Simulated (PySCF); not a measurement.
Several molecules and their computed UV-vis stick spectra, shuffled. Method used: TDDFT PBE0/def2-SVPD, vertical, gas phase, core orbitals frozen in the response (PySCF). Geometries: GFN2-xTB; one conformer of each isolated species. Triplets are in the Tamm–Dancoff approximation.

A. `C(C1(CS)CC1)#C`
B. `C#CCCC(C)=S`
C. `C=CCC(=S)C=C`
D. `Cc1cccc(=O)cc1`
E. `CC#C[C@H]1C=CC(=O)C1`

Lowest singlet levels (six at most, fewer where fewer were computed) with oscillator strengths:

1. 591 nm (f 0.000); 306 nm (f 0.009); 260 nm (f 0.409); 226 nm (f 0.010); 215 nm (f 0.009); 212 nm (f 0.028); T1 1.63 eV
2. 485 nm (f 0.000); 249 nm (f 0.066); 242 nm (f 0.031); 213 nm (f 0.063); 211 nm (f 0.140); 198 nm (f 0.021); T1 2.08 eV
3. 345 nm (f 0.000); 333 nm (f 0.000); 322 nm (f 0.074); 270 nm (f 0.132); 202 nm (f 0.287); 201 nm (f 0.004); T1 2.40 eV
4. 222 nm (f 0.003); 203 nm (f 0.031); 195 nm (f 0.000); 185 nm (f 0.007); 184 nm (f 0.026); 183 nm (f 0.011); T1 5.12 eV
5. 326 nm (f 0.000); 245 nm (f 0.020); 242 nm (f 0.015); 198 nm (f 0.288); 190 nm (f 0.000); 186 nm (f 0.014); T1 3.34 eV

**Question.** Which spectrum belongs to which structure?

**Answer.** 1 = C, 2 = B, 3 = D, 4 = A, 5 = E.
- A: S1 at 5.60 eV, HOMO→LUMO (83%), HOMO→LUMO+4 (8%); Löwdin shares by element: HOMO sulfur 76%, carbon 10% or more, hydrogen 6% or more; LUMO sulfur 40%, carbon 15% or more, hydrogen 12% or more (atoms not listed hold the other 33%); HOMO -6.82 and LUMO 0.35 eV.
- B: S1 at 2.56 eV, HOMO→LUMO (100%); S1 has the pattern of n→π* at C=S; HOMO -6.37 and LUMO -2.05 eV.
- C: S1 at 2.10 eV, HOMO→LUMO (99%); Löwdin shares by element: HOMO sulfur 76%, carbon 16% or more; LUMO carbon 53% or more, sulfur 35%; HOMO -6.45 and LUMO -2.76 eV.
- D: S1 at 3.59 eV, HOMO-1→LUMO (94%); Löwdin shares by element: HOMO carbon 43% or more, oxygen 21% (atoms not listed hold the other 36%); LUMO carbon 65% or more (atoms not listed hold the other 35%); HOMO -6.82 and LUMO -2.26 eV; point group Cs, 2 of its 6 listed states under f = 0.0005.
- E: S1 at 3.80 eV, HOMO→LUMO (89%); Löwdin shares by element: HOMO oxygen 48%, carbon 29% or more (atoms not listed hold the other 23%); LUMO carbon 64% or more, oxygen 19% (atoms not listed hold the other 17%); HOMO -7.15 and LUMO -1.52 eV.

Timing: 5 timed runs behind this (TDDFT PBE0/def2-SVPD; inputs of 15 to 17 atoms) took 31 to 73 s of wall time each (median 48 s), on one thread of various AMD EPYC, Arm Neoverse and Intel Xeon processors. The hosts were shared, so the times are rough.
